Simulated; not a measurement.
A set of 12 reactions (redistribution), with CCSD(T)/CBS values in kJ/mol:

```
                                                                                               reaction      ΔE
`[NH2][GeH2][NH][GeH2][NH2]` + `N[SiH2]C[SiH2]N` → `N[SiH2][CH2][GeH2][NH2]` + `N[SiH2][NH][GeH2][NH2]`   -40.3
                                            `F[Si]1(F)BC1` + `NC[SiH2]N` → `F[SiH]1BC1` + `NC[SiH](N)F`   -19.5
                                                `O/C=N/BF` + `C[SiH](N)Cl` → `NB/N=C/O` + `C[SiH](F)Cl`   -60.2
                           `B[SiH](F)[SiH2]N` + `N[Si](O)(Cl)Cl` → `B[SiH2]F` + `N[SiH2]O[Si](N)(Cl)Cl`  -142.1
                            `N[BH][SnH]([F])[Cl]` + `C[S][SbH2]` → `C[S][SnH]([F])[Cl]` + `N[BH][SbH2]`    -9.8
                          `BN(C)[SiH2]S` + `C[Si](O)([SiH3])Cl` → `B[Si](O)([SiH3])Cl` + `CN(C)[SiH2]S`   247.0
                            `[F][AlH2]` + `B[CH2][Ga]([CH3])[F]` → `B[CH2][AlH2]` + `[CH3][Ga]([F])[F]`    94.9
                                  `NB[SeH]` + `[CH3][AlH][O][SiH3]` → `[CH3][AlH][O]BN` + `[SiH3][SeH]`    -6.4
                      `CB(C)[SiH2]Cl` + `C[O][SnH]([NH2])[O]C` → `CB(C)[SiH2]N` + `C[O][SnH]([Cl])[O]C`   -31.4
               `[OH][Al]([OH])[Cl]` + `Cl[SiH2][CH2][GaH2]` → `[OH][Al]([Cl])[SiH2]Cl` + `O[CH2][GaH2]`   282.3
                            `[AlH2][NH][SiH3]` + `C[Si](C)(O)Cl` → `C[Si](O)([SiH3])Cl` + `C[NH][AlH2]`   156.0
                  `CO[SiH](C)[SiH3]` + `O[SiH2][SiH](Cl)Cl` → `O[SiH2][SiH]([SiH3])Cl` + `CO[SiH](C)Cl`   -31.1
```

Gas-phase electronic energies from the program, PBE0-D4/def2-TZVP geometries. CBS: MP2 limit from def2 TZ/QZ plus the TZ coupled-cluster correction, frozen cores. This one scheme is used for every species. Double bonds are as drawn, so ΔE can hold a change between cis and trans. Functionals use def2-TZVPP. B3LYP here is the variant with VWN-RPA as its local correlation; programs differ in this. Elements past krypton have def2 core potentials. For Ga, Ge, Sb, Se, Sn outer-core shells are correlated without core-valence functions, which leaves a few kJ/mol of doubt a bond. Scalar relativity is left out up to krypton. One conformer a species, not always the lowest. Close contacts that the SMILES don't draw, and that count in the energies: Cl···B 2.33 Å in `B[Si](O)([SiH3])Cl`; Ga···Cl 2.78 Å in `Cl[SiH2][CH2][GaH2]`.

Q: Give the mean, mean absolute and largest difference (level minus CCSD(T)/CBS, kJ/mol) for: r2SCAN-D4, B3LYP-D4, ωB97X-V, B2PLYP, PBE, r2SCAN, PBE0, HF/def2-TZVPP, MP2/def2-TZVPP, CCSD(T)/def2-TZVPP, SCS-MP2/def2-QZVPP, HF/CBS(def2), MP2/CBS(def2), CCSD/CBS(def2). (Estimate.)

A: Computed: 
```
             level  mean  mean absolute  largest
         r2SCAN-D4  -1.2            4.7    -11.1
          B3LYP-D4  -2.1            5.5    -15.1
           ωB97X-V  -2.6            4.7    -15.1
            B2PLYP  -1.0            2.5     -7.2
               PBE  -4.5           14.1     35.7
            r2SCAN  -1.2            4.8     12.0
              PBE0  -3.5            9.4     23.4
     HF/def2-TZVPP  -3.7            8.4    -25.1
    MP2/def2-TZVPP   2.5            4.8     17.4
CCSD(T)/def2-TZVPP  -0.2            1.9     -5.6
SCS-MP2/def2-QZVPP   1.0            3.5    -12.2
      HF/CBS(def2)  -3.9            8.9    -27.6
     MP2/CBS(def2)   2.8            4.7     19.7
    CCSD/CBS(def2)  -0.1            1.3      4.0
```

The largest T1 diagnostic in the set is 0.015, for `O/C=N/BF` (customary mark 0.02).

CCSD(T)/CBS is a level of theory with its own doubt, and the functionals carry their triple-zeta basis error, so these figures describe this set and don't rank the functionals.

Wall-clock times of runs on species here (4 to 15 atoms): PBE0-D4/def2-TZVPP single point (47 runs), 0.3 to 6.5 s each on 2 to 4 threads, plus one NVIDIA H100 GPU for 8 of the runs; B3LYP-D4/def2-TZVPP single point (47 runs), 0.45 to 9 s each on 2 to 4 threads, plus one NVIDIA H100 GPU for 8 of the runs; wB97X-V/def2-TZVPP single point (47 runs), 0.85 to 14 s each on 2 to 4 threads, plus one NVIDIA H100 GPU for 8 of the runs; MP2/def2-QZVPP single point (44 runs), 3.8 to 45 s each on 2 to 4 threads, plus one NVIDIA H100 GPU for 8 of the runs; PBE0-D4/def2-TZVP relaxation (47 runs), 1.4 s to 3.9 min each on 2 to 4 threads, plus one NVIDIA H100 GPU for 10 of the runs; PBE0-D4/def2-TZVP vibrational analysis (28 runs), 3 s to 3.6 min each on 2 to 4 threads, plus one NVIDIA H100 GPU for one of the runs. They ran on various AMD EPYC, Arm Neoverse and Intel Xeon processors (where recorded). Some hosts and some GPUs were shared, and the program was a development build.
